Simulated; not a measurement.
Results of a calculation; reference values are marked as such.
Species: the nobelium ion No48+. Configuration: [Kr] 4d10 4f8.

Code: a radial shooting solver on a logarithmic mesh with Libxc functionals. Model: scalar-relativistic Kohn-Sham, PBE, spin-unpolarised, spherical densities, point nucleus.

Energy parts (Ry):
total: -70276.9268
kinetic: 88120.7524
electron-nucleus: -173967.4713
Hartree: 16537.8600
exchange-correlation: -968.0679

Orbitals (lengths in bohr, moments of r in powers of bohr; r(90%) holds 90 % of the orbital's charge):
orbital  occ.  eigenvalue (Ry)  r(90%)
1s          2        -11215.88  0.0217
2s          2        -2309.662  0.0763
2p          6        -1864.156  0.0770
3s          2        -713.1836   0.184
3p          6        -592.0930   0.198
3d         10        -505.6578   0.186
4s          2        -292.7966   0.373
4p          6        -251.5759   0.406
4d         10        -217.8325   0.419
4f          8        -186.3730   0.400

The highest occupied level is 4f at -2535.7 eV. Summed over all electrons, <r^2> = 2.642 bohr^2, which gives a Langevin (diamagnetic) susceptibility term of -2.09 x 10^-6 cm^3/mol. For comparison, the ionisation energy in NIST's Atomic Spectra Database is 2470 eV (theoretical). In exact Kohn-Sham theory the highest level is minus the ionisation energy, but local and semilocal functionals leave it too shallow, through self-interaction and a potential that decays too fast; potentials with the right tail come closer. The density falls to 0.001 e/bohr^3 at r = 0.87 bohr.

Beside tabulated values, note that spin-unpolarised runs miss the spin-polarisation part of the exchange energy of open shells, and scalar-relativistic runs lack spin-orbit coupling.

The run behind this took 0.12 s (wall time) on one thread (processor not recorded).
